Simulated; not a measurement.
All-electron atom: Nd2+ in [Xe] 4f4 (the NIST ground configuration). Calculated with a radial shooting solver on a logarithmic mesh with Libxc functionals: Dirac Kohn-Sham, PBE, spin-unpolarised, spherical densities, point nucleus; open shells fill j = l - 1/2 first.

Normalised radial functions P(r) = r R(r) (large component), r in bohr:

| r | 4p3/2 | 4d5/2 |
|---|---|---|
| 0.001129 | 0.0017 | 0.0000 |
| 0.001304 | 0.0022 | 0.0000 |
| 0.001506 | 0.0029 | 0.0000 |
| 0.001754 | 0.0039 | 0.0000 |
| 0.002025 | 0.0052 | 0.0000 |
| 0.002339 | 0.0068 | 0.0001 |
| 0.002723 | 0.0090 | 0.0001 |
| 0.003145 | 0.0118 | 0.0001 |
| 0.003632 | 0.0153 | 0.0002 |
| 0.004228 | 0.0203 | 0.0003 |
| 0.004883 | 0.0263 | 0.0004 |
| 0.005684 | 0.0345 | 0.0007 |
| 0.006564 | 0.0445 | 0.0010 |
| 0.007581 | 0.0572 | 0.0015 |
| 0.008826 | 0.0741 | 0.0023 |
| 0.01019 | 0.0941 | 0.0034 |
| 0.01177 | 0.1187 | 0.0051 |
| 0.0137 | 0.1504 | 0.0076 |
| 0.01583 | 0.1865 | 0.0112 |
| 0.01828 | 0.2287 | 0.0165 |
| 0.02128 | 0.2799 | 0.0244 |
| 0.02457 | 0.3337 | 0.0351 |
| 0.02838 | 0.3908 | 0.0501 |
| 0.03304 | 0.4510 | 0.0720 |
| 0.03816 | 0.5026 | 0.1003 |
| 0.04407 | 0.5418 | 0.1378 |
| 0.0513 | 0.5599 | 0.1892 |
| 0.05924 | 0.5440 | 0.2506 |
| 0.06842 | 0.4856 | 0.3247 |
| 0.07965 | 0.3686 | 0.4153 |
| 0.09199 | 0.2022 | 0.5086 |
| 0.1071 | -0.0254 | 0.6064 |
| 0.1237 | -0.2715 | 0.6860 |
| 0.1428 | -0.5153 | 0.7369 |
| 0.1663 | -0.7229 | 0.7388 |
| 0.192 | -0.8220 | 0.6723 |
| 0.2218 | -0.7834 | 0.5253 |
| 0.2582 | -0.5695 | 0.2791 |
| 0.2982 | -0.2139 | -0.0285 |
| 0.3444 | 0.2413 | -0.3792 |
| 0.4009 | 0.7418 | -0.7485 |
| 0.463 | 1.1395 | -1.0457 |
| 0.5347 | 1.3841 | -1.2448 |
| 0.6225 | 1.4355 | -1.3180 |
| 0.7189 | 1.3037 | -1.2570 |
| 0.8302 | 1.0542 | -1.0949 |
| 0.9665 | 0.7453 | -0.8607 |
| 1.116 | 0.4770 | -0.6262 |
| 1.289 | 0.2708 | -0.4163 |
| 1.501 | 0.1294 | -0.2436 |
| 1.733 | 0.0555 | -0.1314 |
| 2.018 | 0.0191 | -0.0602 |
| 2.33 | 0.0057 | -0.0250 |
| 2.691 | 0.0014 | -0.0089 |
| 3.133 | 0.0002 | -0.0025 |
| 3.618 | 0.0000 | -0.0006 |
| 4.178 | 0.0000 | -0.0001 |
| 4.864 | 0.0000 | 0.0000 |
| 5.618 | 0.0000 | 0.0000 |
| 6.488 | 0.0000 | 0.0000 |
| 7.553 | 0.0000 | 0.0000 |
| 8.723 | 0.0000 | 0.0000 |

4p3/2: eigenvalue -231.61 eV, 2 radial nodes at r = 0.105, 0.320 bohr, <r> = 0.652 bohr, 90 % of the charge inside 0.949 bohr. 4d5/2: eigenvalue -127.54 eV, 1 radial node at r = 0.295 bohr, <r> = 0.712 bohr, 90 % of the charge inside 1.07 bohr.

The calculation behind this took 0.23 s of wall time on one thread (processor not recorded).
